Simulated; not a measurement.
Someone meant to run WB97X/3-21G on C3H10NSi, doublet, geometry from GFN2-xTB.

The program was given this input:
Input:
```yaml
crystal:
  periodic: [false, false, false]
  atoms:
    - {symbol: C, position_ang: [-1.03168335, 1.41627940, 0.43262065]}
    - {symbol: C, position_ang: [-0.75485625, -0.06269579, 0.71937059]}
    - {symbol: C, position_ang: [-1.95336901, -0.93936973, 0.29918919]}
    - {symbol: N, position_ang: [0.41021763, -0.57982438, 0.17119726]}
    - {symbol: Si, position_ang: [1.70678196, -0.02210641, -0.73786580]}
    - {symbol: H, position_ang: [-1.94308009, 1.73650666, 0.93181017]}
    - {symbol: H, position_ang: [-1.14200511, 1.56630404, -0.63869271]}
    - {symbol: H, position_ang: [-0.20281708, 2.02598764, 0.78282218]}
    - {symbol: H, position_ang: [-0.65548525, -0.18740293, 1.81515368]}
    - {symbol: H, position_ang: [-1.73618709, -1.98371832, 0.50302542]}
    - {symbol: H, position_ang: [-2.84593958, -0.64273490, 0.84343636]}
    - {symbol: H, position_ang: [-2.12675227, -0.82150066, -0.76729518]}
    - {symbol: H, position_ang: [2.89010618, -0.51365032, -0.02257233]}
    - {symbol: H, position_ang: [1.57908167, -0.71597774, -2.02978355]}
    - {symbol: H, position_ang: [1.85605960, 1.41916374, -0.99324642]}
basis:
  gaussian:
    orbitals: 3-21G.json
hamiltonian:
  xc: {name: wB97X}
magnetization: {spin_polarized: true, initial_magnetization: 2}
```
The basis file holds 3-21G in the JSON format of the Basis Set Exchange.

It wrote (shortened):

```
Error: a molecule whose nuclei and cores have a total charge of 49 cannot have a net charge of 0 together with 2 unpaired electrons
```

Problem. Find the mistake and give the fix.

Solution. initial_magnetization was given the multiplicity, not the unpaired electrons. The program stops before any SCF cycle: `Error: a molecule whose nuclei and cores have a total charge of 49 cannot have a net charge of 0 together with 2 unpaired electrons`. Mend: 1.
```diff
   xc: {name: wB97X}
-magnetization: {spin_polarized: true, initial_magnetization: 2}
+magnetization: {spin_polarized: true, initial_magnetization: 1}
```
The mended run converges to -461.95818 Eh.
